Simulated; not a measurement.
Program: an electronic-structure code. Geometries: PBE0-D4/def2-TZVP. ΔE: electronic, gas phase. CBS: MP2 limit from def2 TZ/QZ plus the TZ coupled-cluster correction, frozen cores. This one scheme is used for every species. Each species was taken in one conformer, which may not be the lowest.

Consider the redistribution: `O[SiH](O)F` + `C[SiH](F)N[SiH2]F` → `C[SiH](F)N[SiH](O)O` + `F[SiH2]F`.

```json
{"species": "`O[SiH](O)F`", "CCSD(T)/CBS(def2) energy (Eh)": "-541.20494"}
{"species": "`C[SiH](F)N[SiH2]F`", "CCSD(T)/CBS(def2) energy (Eh)": "-874.92850"}
{"species": "`C[SiH](F)N[SiH](O)O`", "CCSD(T)/CBS(def2) energy (Eh)": "-926.13584"}
{"species": "`F[SiH2]F`", "CCSD(T)/CBS(def2) energy (Eh)": "-489.99391"}
```

(1) Work out ΔE.

Largest T1 diagnostic among the species: 0.012.

Answers

(1) ΔE = (-926.13584) + (-489.99391) − (-541.20494) − (-874.92850) = 0.00369 Eh = +0.10 eV.

The D4 term adds −0.04 eV with B3LYP and −0.03 eV with PBE0; it sums over pairs of atoms, weighted by their polarisabilities, and B3LYP, whose exchange is more repulsive, gets the larger term. In def2-TZVPP, CCSD(T) changes the Hartree–Fock value by −0.07 eV (the triples alone add −0.01 eV) and MP2 changes it by −0.07 eV.

B3LYP here is the variant with VWN-RPA as its local correlation; programs differ in this.

Wall-clock times of runs on species here: PBE0-D4/def2-TZVP vibrational analysis (3 runs), 4.1 s to 1.7 min each. They ran on 2 to 4 threads of AMD EPYC 7R13 or Arm Neoverse V2 (where recorded), plus one NVIDIA H100 GPU for one of the runs. Some shared hosts and GPUs; development build.
